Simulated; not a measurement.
Values are calculated unless marked as measured or tabulated.
These are the eigenvalues of the occupied orbitals of an atom or ion with whole-number occupations (eV). Code: a radial shooting solver on a logarithmic mesh with Libxc functionals. Model: scalar-relativistic Kohn-Sham, BLYP, spin-polarised, spherical densities, finite nucleus; Fermi nuclear charge, rms radius of each element as measured or else 0.836 A^(1/3) + 0.57 fm.

1s up: -119182.7
1s down: -119182.6
2s up: -22500.96
2s down: -22500.90
2p up: -18663.29
2p down: -18663.19
3s up: -5813.510
3s down: -5813.285
3p up: -4750.405
3p down: -4750.165
3d up: -3839.856
3d down: -3839.654
4s up: -1600.892
4s down: -1600.666
4p up: -1253.389
4p down: -1253.172
4d up: -907.9426
4d down: -907.7051
4f up: -543.9177
4f down: -543.6238
5s up: -470.2176
5s down: -469.4017
5p up: -361.0852
5p down: -360.1130
5d up: -246.4181
5d down: -245.1375
6s up: -179.4032
6s down: -176.6260
6p up: -146.1090
5f up: -138.1474

Which element is it, and in what charge state? The configuration may be excited. Open shells, if any, are filled with parallel spins first.

Answer. Z = 93, neptunium, charge +10: Np10+ in [Hg] 5f1 6p2. The list shows which subshells hold electrons but not how many an open one holds; the 1s level, -4379.9 hartree, gives Z - s = 93.6 by -(Z - s)^2/2, which with screening and relativity narrows Z to a few neighbours, and the depths of the outer levels then fix element, charge and occupations together.

Time and hardware: the calculation behind this took 0.36 s of wall time on one thread (processor not recorded).
